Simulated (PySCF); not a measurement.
Members of one family of related compounds. Method: TDDFT wB97X-D/def2-SVPD, vertical, gas phase, core orbitals frozen in the response in PySCF 2.14.0, density-fitted response routines. Geometries: PBE0-D3(BJ)/def2-SVP; one conformer of each isolated species. Triplets are in the Tamm–Dancoff approximation. 'Strongest' means the level of largest summed f among the lowest 10 singlets; it needn't be the same kind of state in each.

**Question.** Rank by computed lowest triplet energy, highest first.
A. `Oc1cccs1`
B. `C1CCCC1c1cccs1`
C. `CC(=S)c1cccs1`
D. `c1coc(-c2cccs2)c1`
E. `CB(C)C1=CC=CS1`
F. `C/N=C/C1=CC=CS1`

**Answer.** B (3.71 eV), A (3.58 eV), E (3.41 eV), F (3.08 eV), D (2.84 eV), C (1.91 eV).

```
           SMILES  T1 (eV)  f (strongest)  first f ≥ 0.01 (nm)  strongest (eV)  α (au)  HOMO (eV)    S1 mainly
 c1csc(C2CCCC2)c1     3.71           0.18                  223            7.49   118.2      -8.26    H→L (96%)
         Oc1cccs1     3.58           0.28                  229            7.32    67.1      -8.08    H→L (71%)
     CB(C)c1cccs1     3.41           0.23                  247            5.01   103.3      -8.84    H→L (83%)
    C/N=C/c1cccs1     3.08           0.32                  261            4.75   102.2      -8.39  H-2→L (90%)
c1coc(-c2cccs2)c1     2.84           0.46                  285            4.35   117.8      -7.59    H→L (97%)
    CC(=S)c1cccs1     1.91           0.36                  315            3.93   115.9      -8.24    H→L (95%)
```

H and L stand for HOMO and LUMO.

- `c1csc(C2CCCC2)c1`: Löwdin shares by element: HOMO carbon 78% or more (atoms not listed hold the other 22%); LUMO carbon 54% or more, sulfur 21% (atoms not listed hold the other 25%).
- `Oc1cccs1`: Löwdin shares by element: HOMO carbon 62% or more, oxygen 16% (atoms not listed hold the other 23%); LUMO sulfur 41%, carbon 22% or more, oxygen 13% (atoms not listed hold the other 25%).
- `CB(C)c1cccs1`: Löwdin shares by element: HOMO carbon 82% or more (atoms not listed hold the other 18%); LUMO carbon 30% or more, boron 20%, sulfur 14% (atoms not listed hold the other 36%).
- `C/N=C/c1cccs1`: Löwdin shares by element: HOMO carbon 55% or more, nitrogen 15% (atoms not listed hold the other 30%); LUMO carbon 29% or more, nitrogen 18%, sulfur 13% (atoms not listed hold the other 40%).
- `c1coc(-c2cccs2)c1`: Löwdin shares by element: HOMO carbon 53% or more (atoms not listed hold the other 47%); LUMO carbon 40% or more, sulfur 14% (atoms not listed hold the other 46%).
- `CC(=S)c1cccs1`: Löwdin shares by element: HOMO sulfur 76% or more, carbon 16% or more; LUMO carbon 45% or more, sulfur 28% or more (atoms not listed hold the other 27%).

Time and hardware: 6 timed runs behind this (TDDFT wB97X-D/def2-SVPD; inputs of 10 to 22 atoms) took 40 s to 5.6 min of wall time each (median 2.7 min), on one thread of Arm Neoverse V1 (where recorded). Some hosts were shared with other jobs, which can slow a run.
